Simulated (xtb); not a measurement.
C3H7O, charge -1, singlet, geometry from GFN2-xTB (a state made from the parent by changing its charge), atoms displaced at random by about 0.02 Å a coordinate; GFN1-xTB (xtb).

The xtb input:
```
$ xtb mol.xyz --gfn 1 --chrg -1 --opt crude --json

# file mol.xyz
11

C     -1.14141105    -0.86818071    -0.03414439
C     -0.06092921     0.28058541    -0.21751160
C      1.29017796    -0.41782182    -0.19527877
O     -0.17571555     1.31716407     0.59302282
H     -0.97449099    -1.32770730     0.96579567
H     -1.03744796    -1.65239847    -0.77694541
H     -2.15553440    -0.48710635    -0.07024737
H     -0.23416639     0.59034934    -1.35682692
H      1.52939985    -0.78672331     0.75070284
H      1.38420704    -1.19605699    -0.95783839
H      2.09649398     0.34317671    -0.46864778
```

Question: What does xtb print? Leave out banner, timings and long lists.

Answer: 
```
   ID    Z sym.   atoms
    1    6 C      1-3
    2    8 O      4
    3    1 H      5-11

           -------------------------------------------------
          |                Calculation Setup                |
           -------------------------------------------------

           -------------------------------------------------
          |                 G F N 1 - x T B                 |
           -------------------------------------------------

          ...................................................
          :                      SETUP                      :
          :.................................................:
          :  # basis functions                  30          :
          :  # atomic orbitals                  30          :
          :  # shells                           22          :
          :  # electrons                        26          :
          :  # halogen bonds                     0          :
          :  max. iterations                   250          :
          :  Hamiltonian                  GFN1-xTB          :
          :  restarted?                      false          :
          :  GBSA solvation                  false          :
          :  PC potential                    false          :
          :  electronic temp.          300.0000000     K    :
          :  accuracy                    1.0000000          :
          :  -> integral cutoff          0.2500000E+02      :
          :  -> integral neglect         0.1000000E-07      :
          :  -> SCF convergence          0.1000000E-05 Eh   :
          :  -> wf. convergence          0.2000000E-04 e    :
          :  Broyden damping             0.4000000          :
          :  net charge                         -1          :
          :  unpaired electrons                  0          :
          ...................................................

 iter      E             dE          RMSdq      gap      omega  full diag
   1    -15.0767261 -0.150767E+02  0.784E+00    6.94       0.0  T
   2    -15.1452645 -0.685385E-01  0.465E+00    5.74       1.0  T
   3    -15.1463953 -0.113081E-02  0.106E+00    4.94       1.0  T
   4    -15.1473968 -0.100145E-02  0.110E-01    5.25       1.0  T
   5    -15.1474351 -0.383243E-04  0.153E-02    5.30       2.0  T
   6    -15.1474364 -0.132904E-05  0.204E-03    5.29      14.8  T
   7    -15.1474365 -0.240037E-07  0.110E-03    5.29      27.5  T
   8    -15.1474365 -0.126910E-07  0.775E-05    5.29     388.9  T
[...]
         :: total energy             -15.005474266460 Eh    ::
 * total energy  :   -15.0054743 Eh     change       -0.3363532E-10 Eh
 * total energy  :   -15.0115335 Eh     change       -0.6059216E-02 Eh
 * total energy  :   -15.0125284 Eh     change       -0.9949616E-03 Eh
 * total energy  :   -15.0127002 Eh     change       -0.1717348E-03 Eh
   *** GEOMETRY OPTIMIZATION CONVERGED AFTER 4 ITERATIONS ***
         :: total energy             -15.012700178951 Eh    ::
[...]
      -------------------------------------------------------------
                  HL-Gap            0.2009231 Eh            5.4674 eV
             Fermi-level           -0.0338631 Eh           -0.9215 eV

  Mulliken/CM5 charges         n(s)   n(p)   n(d)
     1C    -0.13357 -0.27920   1.023  3.110  0.000
     2C     0.30216  0.27046   0.988  2.710  0.000
     3C    -0.13066 -0.27612   1.023  3.108  0.000
     4O    -0.83384 -0.88631   1.749  5.084  0.000
     5H    -0.00902  0.04459   1.009  0.000  0.000
     6H    -0.03597  0.01511   1.036  0.000  0.000
     7H    -0.01034  0.04303   1.010  0.000  0.000
     8H    -0.09219 -0.03293   1.092  0.000  0.000
     9H    -0.00958  0.04361   1.010  0.000  0.000
    10H    -0.03605  0.01513   1.036  0.000  0.000
    11H    -0.01095  0.04265   1.011  0.000  0.000

Wiberg/Mayer (AO) data.
largest (>0.10) Wiberg bond orders for each atom

 ---------------------------------------------------------------------------
     #   Z sym  total        # sym  WBO       # sym  WBO       # sym  WBO
 ---------------------------------------------------------------------------
     1   6 C    3.970 --     6 H    0.991     5 H    0.988     7 H    0.988
                             2 C    0.917
     2   6 C    3.970 --     4 O    1.194     8 H    0.934     3 C    0.921
                             1 C    0.917
     3   6 C    3.970 --    10 H    0.990    11 H    0.988     9 H    0.988
                             2 C    0.921
     4   8 O    1.475 --     2 C    1.194
     5   1 H    1.024 --     1 C    0.988
     6   1 H    1.013 --     1 C    0.991
     7   1 H    1.030 --     1 C    0.988
     8   1 H    1.021 --     2 C    0.934
     9   1 H    1.025 --     3 C    0.988
    10   1 H    1.013 --     3 C    0.990
    11   1 H    1.030 --     3 C    0.988
 ---------------------------------------------------------------------------

Topologies differ in total number of bonds
Writing topology from bond orders to xtbtopo.mol

 dipole moment from electron density (au)
     X       Y       Z
   0.3017  -1.8869  -1.0086  total (Debye):    5.492

optimized geometry written to: xtbopt.xyz

           -------------------------------------------------
          | TOTAL ENERGY              -15.012700178951 Eh   |
          | GRADIENT NORM               0.005988133954 Eh/α |
          | HOMO-LUMO GAP               5.467395463046 eV   |
           -------------------------------------------------

normal termination of xtb
```
